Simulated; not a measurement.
Values are calculated unless marked as measured or tabulated.
Exchange energies: the exact (Fock) value of the Kohn-Sham orbitals and density-functional approximations, as 100 (|E| - |E exact|)/|E exact|, negative where the magnitude is too small. Species: Mg2+ [Ne]; Ra+ [Rn] 7s1; Rf3+ [Rn] 5f14 7s1. Code: a radial shooting solver on a logarithmic mesh with Libxc functionals. Model: non-relativistic Kohn-Sham, exchange-only B88, spin-polarised, spherical densities, point nucleus. Every spin shell is full or empty, so the densities are truly spherical. Functionals are evaluated on that one density, not self-consistently.

functional           Mg2+       Ra+      Rf3+
exact (hartree)  -15.6267  -401.182  -527.256
LDA                 -8.66     -3.69     -3.35
B88                 +0.08     +0.02     +0.07
PBEsol              -3.70     -1.77     -1.59
revPBE              +0.01     -0.30     -0.24
PW86                +0.65     -0.46     -0.45
SOGGA               -3.76     -1.78     -1.60
B86b                +0.14     -0.05     0.00
EV93                +1.76     -0.58     -0.55
revTPSS             -0.20     -0.94     -0.86
SCAN                +0.39     +0.01     0.00
r2SCAN              +0.19     -0.24     -0.22

Cost: 3 timed runs behind this took 0.16 to 0.55 s of wall time each, on one thread (processor not recorded).
